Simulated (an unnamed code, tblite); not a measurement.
Forces on [CuMe4]- (C4H12Cu⁻) at its PBE-D4/def2-SVPD geometry. Charge -1, multiplicity 1.

The xTB rows come from tblite. B3LYP takes the VWN-RPA correlation.

GFN1-xTB (tblite), largest force 0.68 eV/Å:

```xyz
17
positions Å, forces eV/Å
Cu    0.000    0.000    0.000    0.000    0.000    0.000
C    -0.263   -1.823   -0.775   -0.109   -0.488   -0.307
H     0.080   -2.648   -0.116   -0.277    0.241   -0.572
H     0.290   -1.875   -1.738   -0.312   -0.260    0.482
H    -1.343   -1.963   -1.000    0.592   -0.212    0.081
C    -0.855    0.809   -1.615   -0.244    0.322   -0.425
H    -1.757    1.370   -1.286    0.368   -0.261   -0.439
H    -1.150    0.070   -2.388    0.054    0.634    0.240
H    -0.150    1.543   -2.063   -0.519   -0.364   -0.011
C     0.264    1.823    0.774    0.127    0.489    0.298
H     1.355    1.984    0.921   -0.596    0.199   -0.030
H    -0.218    1.860    1.775    0.268    0.269   -0.508
H    -0.141    2.644    0.146    0.313   -0.238    0.554
C     0.854   -0.809    1.615    0.225   -0.323    0.434
H     0.112   -1.479    2.102    0.541    0.322   -0.012
H     1.211   -0.066    2.358   -0.091   -0.636   -0.222
H     1.711   -1.439    1.290   -0.341    0.307    0.438
```

GFN2-xTB (tblite), largest force 0.66 eV/Å:

```
Cu 0.000 0.000 0.000
C -0.029 0.344 -0.066
H -0.254 0.351 -0.501
H -0.282 -0.210 0.516
H 0.592 -0.161 0.132
C 0.127 0.070 0.320
H 0.379 -0.306 -0.390
H 0.111 0.559 0.336
H -0.475 -0.409 0.026
C 0.071 -0.341 0.045
H -0.601 0.152 -0.077
H 0.232 0.215 -0.542
H 0.282 -0.349 0.486
C -0.170 -0.073 -0.299
H 0.505 0.365 -0.048
H -0.140 -0.561 -0.322
H -0.349 0.354 0.383
```

B3LYP-D4/def2-TZVPD (unnamed code), largest force 0.49 eV/Å:

```
Cu 0.000 0.000 0.000
C -0.085 -0.404 -0.228
H -0.150 0.366 -0.291
H -0.251 0.004 0.421
H 0.482 0.046 0.092
C -0.194 0.242 -0.356
H 0.395 -0.240 -0.164
H 0.130 0.326 0.343
H -0.326 -0.320 0.187
C 0.087 0.404 0.227
H -0.484 -0.053 -0.056
H 0.221 0.001 -0.441
H 0.179 -0.364 0.276
C 0.191 -0.242 0.357
H 0.341 0.289 -0.201
H -0.159 -0.328 -0.329
H -0.378 0.273 0.162
```

Wall-clock times with 17 atoms in the input: B3LYP-D4/def2-TZVPD single point in the unnamed code, 6 s on 4 threads, on Intel Xeon 6975P-C. The times give a sense of scale. The hosts were shared, so the times are rough. The unnamed code was a development build.
